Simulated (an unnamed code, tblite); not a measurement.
Cost and result up the ladder for trans-PdMe2(CNMe)2 (C₆H₁₂N₂Pd) (21 atoms). Total charge 0; singlet. Geometry: PBE-D4/def2-SVP.

Cartesian coordinates in Å:
```
Pd 0.012 0.011 0.002
C 1.336 -1.170 -1.205
H 0.821 -2.121 -1.458
H 2.278 -1.412 -0.673
H 1.597 -0.652 -2.150
C 0.819 -0.705 1.597
N 1.311 -1.148 2.579
C 1.894 -1.678 3.745
H 2.191 -2.735 3.587
H 1.180 -1.634 4.594
H 2.799 -1.098 4.020
C -1.335 1.171 1.204
H -2.261 0.577 1.360
H -1.611 2.123 0.707
H -0.902 1.412 2.195
C -0.796 0.728 -1.595
N -1.294 1.165 -2.576
C -1.888 1.683 -3.742
H -2.962 1.902 -3.569
H -1.806 0.958 -4.578
H -1.384 2.624 -4.044
```

The unnamed code on 4 threads of Intel Xeon 6975P-C on a shared host; xTB runs through tblite. Times are rough, summed over both states, and most runs start from the orbitals of an earlier one. PBE0-D4/def2-TZVP serves as the yardstick here, not as an exact answer. The other state is a doublet.

In the def2 sets Pd takes a core potential; there is no spin–orbit coupling. The xTB rows come from tblite.

Raw xTB energies of ions are shifted by several eV.

```
                            level  functions  wall time  vertical IE (eV)  difference from PBE0-D4/def2-TZVP (eV)
                         GFN2-xTB         53          –             11.18                                    4.35
                         GFN1-xTB         65          –             12.35                                    5.53
                 PBE-D4/def2-TZVP        360      7.9 s              6.86                                    0.04
r2SCAN-D4/def2-TZVP (with forces)        360       15 s              6.76                                   -0.07
                PBE0-D4/def2-TZVP        360       19 s              6.82                                    0.00
```
